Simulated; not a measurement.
Ionisation ladder of niobium, from Nb22+ to Nb40+. Each ion is in the ground configuration listed by NIST, and IE = E(next ion) - E(this ion), with E = 0 for the bare nucleus. Method: non-relativistic Kohn-Sham, PBE, spin-polarised, spherical densities, point nucleus; open shells are filled with parallel spins first (spin-orbit coupling, left out, can overturn this in heavy ions); relativity is left out, which matters for an element this heavy; computed with a radial shooting solver on a logarithmic mesh with Libxc functionals.

species  configuration  IE, Delta-SCF (eV)  <r> HOMO (bohr)  IE, NIST (eV)       kind  error (eV)
Nb22+         [Ar] 3d1              1001.0            0.356           1000     theory        +1.0
Nb23+             [Ar]              1174.8            0.394           1176  semi-emp.        -1.2
Nb24+     [Ne] 3s2 3p5              1230.2            0.390           1231  semi-emp.        -0.4
Nb25+     [Ne] 3s2 3p4              1285.2            0.386           1294  semi-emp.        -8.5
Nb26+     [Ne] 3s2 3p3              1358.7            0.382           1368  semi-emp.        -9.3
Nb27+     [Ne] 3s2 3p2              1416.7            0.378           1439  semi-emp.       -22.3
Nb28+     [Ne] 3s2 3p1              1474.2            0.375           1488  semi-emp.       -13.8
Nb29+         [Ne] 3s2              1592.3            0.388           1626  semi-emp.       -33.6
Nb30+         [Ne] 3s1              1654.6            0.385         1685.0  semi-emp.       -30.4
Nb31+             [Ne]              4011.0            0.136           4020  semi-emp.        -9.1
Nb32+     [He] 2s2 2p5              4172.4            0.135           4187  semi-emp.       -14.6
Nb33+     [He] 2s2 2p4              4332.0            0.134           4369  semi-emp.       -37.0
Nb34+     [He] 2s2 2p3              4550.9            0.132           4540  semi-emp.       +10.9
Nb35+     [He] 2s2 2p2              4720.8            0.131           4815  semi-emp.       -94.2
Nb36+     [He] 2s2 2p1              4888.6            0.129           5011  semi-emp.      -122.4
Nb37+         [He] 2s2              5123.0            0.152           5265  semi-emp.      -142.0
Nb38+         [He] 2s1              5284.1            0.151         5426.1     theory      -142.0
Nb39+             [He]               22171           0.0369        22648.0     theory      -476.9
Nb40+              1s1               22864           0.0366        23388.9     theory      -524.8

Reference values: NIST Atomic Spectra Database (exp. = measured, semi-emp. = semi-empirical, theory = theoretical value adopted there). Errors are taken from the NIST values before rounding. The ionisation energy per charge of the ion left behind rises most, in proportion, at Nb39+ ([He]), from 135.49 to 554.28 eV. Against the entries that are not theoretical the mean signed error is -1.1 % and the largest -2.7 %. Relativity is left out here, which matters for elements this heavy. Open shells are spherical and high-spin; term and fine-structure splittings are not resolved.

Timing: 19 timed runs behind this needed 0.03 to 0.11 s of wall time each (median 0.07 s), on one thread (processor not recorded).
